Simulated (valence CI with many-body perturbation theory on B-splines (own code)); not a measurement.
## E1 transitions of Mt103+

Calculated by valence CI with perturbative core correlation (CI+MBPT): four valence electrons over a frozen Dirac-Fock core [He], a basis of 11 s, 11 p, 10 d, 8 f, 5 g, 2 h functions for each j, with the one-electron correlation potential Σ1, the two-electron term Σ2, the three-electron term Σ3, Breit, model QED; selected CI, second order for the rest, scaled by the run's own slope (own B-spline code, finite nucleus).

No measured spectrum was set against this ion. As an estimate, large intervals hold to a few tenths of a per cent, small ones and those within an open d or f shell to about a per cent. Among the levels kept, up to 1400 cm⁻¹ of a level comes from second order outside the variational space, and about a tenth of that is noise between levels of different J, which matters for small intervals.

Lines 201 to 250 of 600 in falling wavelength, among levels below 3074.4 Ry, chosen from the strongest by gf and those to the six lowest levels. Wavelengths and rates use the calculated energies. Electric multipoles are in the length gauge with retardation, E1 and E2 with the static RPA response of the core. Weak lines are less certain than strong ones. Lines between different terms over intervals too small for the method are left out, as are lines whose strength nearly cancels. The highest levels of a list are the least certain.

Levels are named by their leading jj configuration (3d3/2^4 stands for four electrons in 3d with j = 3/2), which in mixed levels can hold well under half, so a name can repeat and another be missing.

| λ vac (nm) | Upper | Lower | A (s⁻¹) | S (a.u.) with core polarisation | S without |
| --- | --- | --- | --- | --- | --- |
| 0.2958 | (2s^2 2p1/2 5p1/2) J=1 | (2s^2 2p1/2 4s) J=1 | 8.40e+13 | 3.22e-03 | 3.22e-03 |
| 0.2956 | (2s^2 2p1/2 5p1/2) J=1 | (2s^2 2p1/2 4s) J=0 | 4.20e+13 | 1.61e-03 | 1.61e-03 |
| 0.2947 | (2s^2 2p1/2 5p1/2) J=0 | (2s^2 2p1/2 4s) J=1 | 1.23e+14 | 1.56e-03 | 1.56e-03 |
| 0.1956 | (2s^2 2p1/2 4p1/2) J=1 | (2s^2 2p1/2 3d3/2) J=1 | 3.26e+13 | 3.61e-04 | 3.61e-04 |
| 0.1950 | (2s 2p1/2^2 4p1/2) J=0 | (2s 2p1/2^2 3d3/2) J=1 | 1.90e+14 | 6.97e-04 | 6.97e-04 |
| 0.1950 | (2s 2p1/2^2 4p1/2) J=1 | (2s 2p1/2^2 3d3/2) J=2 | 1.57e+14 | 1.73e-03 | 1.73e-03 |
| 0.1949 | (2s 2p1/2^2 4p1/2) J=1 | (2s 2p1/2^2 3d3/2) J=1 | 3.19e+13 | 3.50e-04 | 3.50e-04 |
| 0.1948 | (2s^2 2p1/2 4p1/2) J=1 | (2s^2 2p1/2 3d3/2) J=2 | 1.59e+14 | 1.74e-03 | 1.74e-03 |
| 0.1946 | (2s^2 2p1/2 4p1/2) J=0 | (2s^2 2p1/2 3d3/2) J=1 | 1.85e+14 | 6.74e-04 | 6.74e-04 |
| 0.1940 | (2s 2p1/2^2 4s) J=1 | (2s 2p1/2^2 3p3/2) J=1 | 8.22e+13 | 8.89e-04 | 8.89e-04 |
| 0.1936 | (2s 2p1/2^2 4s) J=1 | (2s 2p1/2^2 3p3/2) J=2 | 4.10e+14 | 4.40e-03 | 4.40e-03 |
| 0.1935 | (2s^2 2p1/2 4s) J=0 | (2s^2 2p1/2 3p3/2) J=1 | 5.01e+14 | 1.79e-03 | 1.79e-03 |
| 0.1934 | (2s^2 2p1/2 4s) J=1 | (2s^2 2p1/2 3p3/2) J=1 | 8.32e+13 | 8.91e-04 | 8.91e-04 |
| 0.1933 | (2s 2p1/2^2 4s) J=0 | (2s 2p1/2^2 3p3/2) J=1 | 4.99e+14 | 1.78e-03 | 1.78e-03 |
| 0.1933 | (2s^2 2p1/2 4s) J=1 | (2s^2 2p1/2 3p3/2) J=2 | 4.19e+14 | 4.48e-03 | 4.48e-03 |
| 0.1788 | (2s 2p1/2^2 4p3/2) J=1 | (2s 2p1/2^2 3d5/2) J=2 | 6.90e+13 | 5.84e-04 | 5.84e-04 |
| 0.1785 | (2s^2 2p1/2 4p3/2) J=1 | (2s^2 2p1/2 3d5/2) J=2 | 6.95e+13 | 5.86e-04 | 5.86e-04 |
| 0.1785 | (2s^2 2p1/2 4p3/2) J=2 | (2s^2 2p1/2 3d5/2) J=3 | 6.44e+13 | 9.03e-04 | 9.03e-04 |
| 0.1784 | (2s 2p1/2^2 4p3/2) J=2 | (2s 2p1/2^2 3d5/2) J=3 | 6.32e+13 | 8.85e-04 | 8.85e-04 |
| 0.1712 | (2s 2p1/2^2 4f5/2) J=3 | (2s 2p1/2^2 3d5/2) J=2 | 8.50e+12 | 1.47e-04 | 1.47e-04 |
| 0.1712 | (2s 2p1/2^2 4f5/2) J=2 | (2s 2p1/2^2 3d5/2) J=2 | 9.16e+13 | 1.13e-03 | 1.13e-03 |
| 0.1707 | (2s^2 2p1/2 4f5/2) J=3 | (2s^2 2p1/2 3d5/2) J=3 | 9.84e+13 | 1.69e-03 | 1.69e-03 |
| 0.1707 | (2s^2 2p1/2 4f5/2) J=2 | (2s^2 2p1/2 3d5/2) J=2 | 9.59e+13 | 1.18e-03 | 1.18e-03 |
| 0.1707 | (2s 2p1/2^2 4f5/2) J=3 | (2s 2p1/2^2 3d5/2) J=3 | 9.96e+13 | 1.71e-03 | 1.71e-03 |
| 0.1685 | (2s 2p1/2^2 4f7/2) J=3 | (2s 2p1/2^2 3d5/2) J=2 | 1.52e+15 | 2.51e-02 | 2.51e-02 |
| 0.1680 | (2s^2 2p1/2 4f7/2) J=4 | (2s^2 2p1/2 3d5/2) J=3 | 1.59e+15 | 3.35e-02 | 3.35e-02 |
| 0.1680 | (2s^2 2p1/2 4f7/2) J=3 | (2s^2 2p1/2 3d5/2) J=2 | 1.51e+15 | 2.47e-02 | 2.47e-02 |
| 0.1680 | (2s^2 2p1/2 4f7/2) J=3 | (2s^2 2p1/2 3d5/2) J=3 | 7.66e+13 | 1.26e-03 | 1.26e-03 |
| 0.1680 | (2s 2p1/2^2 4f7/2) J=4 | (2s 2p1/2^2 3d5/2) J=3 | 1.60e+15 | 3.36e-02 | 3.36e-02 |
| 0.1679 | (2s 2p1/2^2 4f7/2) J=3 | (2s 2p1/2^2 3d5/2) J=3 | 7.74e+13 | 1.27e-03 | 1.27e-03 |
| 0.1637 | (2s^2 2p1/2 4f7/2) J=3 | (2s 2p1/2^2 3p3/2) J=2 | 1.10e+13 | 1.67e-04 | 1.67e-04 |
| 0.1614 | (2s 2p1/2^2 4d3/2) J=1 | (2s 2p1/2^2 3p3/2) J=1 | 1.25e+14 | 7.77e-04 | 7.77e-04 |
| 0.1614 | (2s 2p1/2^2 4d3/2) J=2 | (2s 2p1/2^2 3p3/2) J=1 | 1.12e+13 | 1.16e-04 | 1.16e-04 |
| 0.1611 | (2s 2p1/2^2 4d3/2) J=1 | (2s 2p1/2^2 3p3/2) J=2 | 2.49e+13 | 1.54e-04 | 1.54e-04 |
| 0.1611 | (2s 2p1/2^2 4d3/2) J=2 | (2s 2p1/2^2 3p3/2) J=2 | 1.38e+14 | 1.43e-03 | 1.43e-03 |
| 0.1611 | (2s^2 2p1/2 4d3/2) J=2 | (2s^2 2p1/2 3p3/2) J=1 | 1.51e+13 | 1.56e-04 | 1.56e-04 |
| 0.1610 | (2s^2 2p1/2 4d3/2) J=2 | (2s^2 2p1/2 3p3/2) J=2 | 1.35e+14 | 1.39e-03 | 1.39e-03 |
| 0.1608 | (2s^2 2p1/2 4d3/2) J=1 | (2s^2 2p1/2 3p3/2) J=1 | 1.24e+14 | 7.63e-04 | 7.63e-04 |
| 0.1607 | (2s^2 2p1/2 4d3/2) J=1 | (2s^2 2p1/2 3p3/2) J=2 | 2.46e+13 | 1.51e-04 | 1.51e-04 |
| 0.1580 | (2s^2 2p1/2 4f5/2) J=2 | (2s^2 2p1/2 3d3/2) J=1 | 1.43e+15 | 1.39e-02 | 1.39e-02 |
| 0.1578 | (2s 2p1/2^2 4f5/2) J=3 | (2s 2p1/2^2 3d3/2) J=2 | 1.60e+15 | 2.17e-02 | 2.17e-02 |
| 0.1577 | (2s 2p1/2^2 4f5/2) J=2 | (2s 2p1/2^2 3d3/2) J=2 | 1.70e+14 | 1.65e-03 | 1.65e-03 |
| 0.1577 | (2s 2p1/2^2 4f5/2) J=2 | (2s 2p1/2^2 3d3/2) J=1 | 1.46e+15 | 1.41e-02 | 1.41e-02 |
| 0.1574 | (2s^2 2p1/2 4f5/2) J=3 | (2s^2 2p1/2 3d3/2) J=2 | 1.60e+15 | 2.16e-02 | 2.16e-02 |
| 0.1574 | (2s^2 2p1/2 4f5/2) J=2 | (2s^2 2p1/2 3d3/2) J=2 | 1.61e+14 | 1.55e-03 | 1.55e-03 |
| 0.1561 | (2s 2p1/2^2 4d5/2) J=2 | (2s 2p1/2^2 3p3/2) J=1 | 7.18e+14 | 6.73e-03 | 6.73e-03 |
| 0.1559 | (2s 2p1/2^2 4d5/2) J=3 | (2s 2p1/2^2 3p3/2) J=2 | 7.94e+14 | 1.04e-02 | 1.04e-02 |
| 0.1558 | (2s^2 2p1/2 4d5/2) J=2 | (2s^2 2p1/2 3p3/2) J=1 | 7.17e+14 | 6.69e-03 | 6.69e-03 |
| 0.1557 | (2s 2p1/2^2 4d5/2) J=2 | (2s 2p1/2^2 3p3/2) J=2 | 7.57e+13 | 7.06e-04 | 7.06e-04 |
| 0.1557 | (2s^2 2p1/2 4d5/2) J=2 | (2s^2 2p1/2 3p3/2) J=2 | 8.03e+13 | 7.48e-04 | 7.48e-04 |

Time and hardware: the calculation behind this took 1.7 min on one thread of Arm Neoverse V1. The host was shared with other jobs, which can slow a run.
